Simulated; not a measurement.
Input:

Input:
```yaml
crystal:
  periodic: [false, false, false]
  atoms:
    - {symbol: W, position_ang: [0.00783721, 0.01605139, -0.65625889]}
    - {symbol: Cl, position_ang: [1.96728344, 0.01880437, 0.36128859]}
    - {symbol: Cl, position_ang: [-1.98009141, -0.03507385, 0.30449279]}
basis:
  gaussian:
    orbitals: def2-TZVP
hamiltonian:
  xc: b3lyp
  dispersion: d3bj
magnetization: {spin_polarized: true, initial_magnetization: 4}
relax: {f_tol: 0.002, max_steps: 150}
```

Q: Predict the final energy.

A: -987.60193 Eh (B3LYP-D3(BJ)/def2-TZVP). The basis has 114 functions.

The spin state was set by rule; other spins were not relaxed.
